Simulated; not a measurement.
Species: No36+. Configuration: [Kr] 4d10 4f14 5s2 5p4.

Calculated with a radial shooting solver on a logarithmic mesh with Libxc functionals: scalar-relativistic Kohn-Sham, Slater X-alpha with alpha = 0.874, spin-polarised, spherical densities, finite nucleus; open shells are filled with parallel spins first (spin-orbit coupling, left out, can overturn this in heavy ions); Fermi nuclear charge, rms radius 5.9 fm (estimated from 0.836 A^(1/3) + 0.57 fm).

Energy parts (eV):
part                   energy
total              -981126.96
kinetic            1216056.93
electron-nucleus  -2455634.22
Hartree             276228.88
exchange            -17778.55

Orbitals (lengths in bohr, moments of r in powers of bohr; r(max) is where P^2 peaks):
orbital  occ.  eigenvalue (eV)      <r>    r(max)
1s up       1        -151438.0  0.01161  0.006631
1s down     1        -151436.7  0.01161  0.006630
2s up       1        -30538.67  0.04863   0.04080
2s down     1        -30537.90  0.04863   0.04080
2p up       3        -24582.22  0.04682   0.03606
2p down     3        -24581.22  0.04682   0.03606
3s up       1        -8842.632   0.1257    0.1163
3s down     1        -8841.804   0.1257    0.1163
3p up       3        -7222.990   0.1323    0.1217
3p down     3        -7222.111   0.1323    0.1217
3d up       5        -6041.740   0.1209   0.09994
3d down     5        -6040.901   0.1209   0.09994
4s up       1        -3212.506   0.2673    0.2566
4s down     1        -3211.184   0.2672    0.2566
4p up       3        -2678.053   0.2913    0.2787
4p down     3        -2676.551   0.2911    0.2787
4d up       5        -2223.058   0.2985    0.2799
4d down     5        -2221.387   0.2982    0.2798
4f up       7        -1774.822   0.2834    0.2363
4f down     7        -1773.194   0.2831    0.2362
5s up       1        -1535.739   0.5070    0.5027
5s down     1        -1528.988   0.5062    0.5018
5p up       3        -1336.649   0.5545    0.5522
5p down     1        -1329.270   0.5541    0.5514

The highest occupied level is 5p down at -1329.3 eV. For comparison, the ionisation energy in NIST's Atomic Spectra Database is 1300 eV (theoretical). In exact Kohn-Sham theory the highest level is minus the ionisation energy, but local and semilocal functionals leave it too shallow, through self-interaction and a potential that decays too fast; potentials with the right tail come closer.

Cost: the calculation behind this needed 0.3 s on one thread (processor not recorded).
